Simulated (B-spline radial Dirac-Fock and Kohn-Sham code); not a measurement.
X-ray emission lines of At²²⁺

System: At²²⁺, [Kr] 4d10 4f14 5s2 5p1.

These are calculated numbers from a B-spline atomic structure program; the model is ΔSCF Dirac-Fock with Breit, self-energy and vacuum polarisation, finite nucleus, configuration average. A line energy is the difference of two single-hole energies; the list is a selection of electric-dipole transitions between resolved j subshells. Correlation energy is missing from these numbers.

```csv
line,energy (eV),wavelength (Å)
Kβ2' (K-N3),95005.0,0.13050
Kβ2'' (K-N2),94855.5,0.13071
Kβ1 (K-M3),92328.4,0.13429
Kβ3 (K-M2),91741.8,0.13514
Kα1 (K-L3),81521.7,0.15209
Kα2 (K-L2),78950.1,0.15704
Lγ3 (L1-N3),16764.0,0.73958
L2-O1,16676.5,0.74347
Lγ2 (L1-N2),16614.6,0.74624
Lγ1 (L2-N4),16281.9,0.76148
Lγ5 (L2-N1),15764.4,0.78648
Lβ7 (L3-O1),14105.0,0.87901
Lβ3 (L1-M3),14087.5,0.88010
Lβ1 (L2-M4),13888.3,0.89273
Lβ2 (L3-N5),13738.5,0.90246
Lβ15 (L3-N4),13710.3,0.90431
Lβ4 (L1-M2),13500.9,0.91834
Lβ6 (L3-N1),13192.9,0.93978
Lη (L2-M1),12473.7,0.99397
Lα1 (L3-M5),11438.3,1.0839
```
